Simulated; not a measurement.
The input (input.yaml):

```yaml
crystal:
  periodic: [false, false, false]
  atoms:
    - { symbol: B, position_ang: [-1.3042, 0.3421, 0.4992] }
    - { symbol: F, position_ang: [-1.2309, -1.1835, 1.2031] }
    - { symbol: F, position_ang: [-1.9545, 0.252, -0.6362] }
    - { symbol: F, position_ang: [-1.6555, 1.2125, 1.4179] }
    - { symbol: H, position_ang: [-0.0609, -0.9835, 0.9696] }
    - { symbol: "N", position_ang: [0.474, 0.086, 0.3708] }
    - { symbol: C, position_ang: [1.0702, -0.0696, -0.9443] }
    - { symbol: H, position_ang: [1.0034, 0.6961, 0.9774] }
    - { symbol: H, position_ang: [2.059, -0.5237, -0.8565] }
    - { symbol: H, position_ang: [1.1668, 0.8892, -1.4586] }
    - { symbol: H, position_ang: [0.4325, -0.7175, -1.5424] }
basis:
  gaussian: { orbitals: def2-SVP }
hamiltonian:
  xc: b3lyp
relax:
  f_tol: 0.15
  max_steps: 25
  restrain:
    - { distance: [0, 5], at: 1.55, k: 30.0 }
    - { distance: [4, 1], at: 0.88, k: 30.0 }
    - { distance: [0, 1], at: 2.71, k: 30.0 }
    - { distance: [4, 5], at: 2.32, k: 30.0 }
```

Command:

```bash
$ dft run input.yaml --threads 2 --pin off --max-ram 3072MiB --backend cpu --events-out ev --progress --plain --runs-dir out
```

Hardware: 2 threads of Intel(R) Xeon(R) Platinum 8488C (Sapphire Rapids), on a shared host.

**Question.** Roughly how long does this run take, and how much memory?

**Answer.** 26 s, with a peak of 0.27 GiB, for 11 ionic steps.
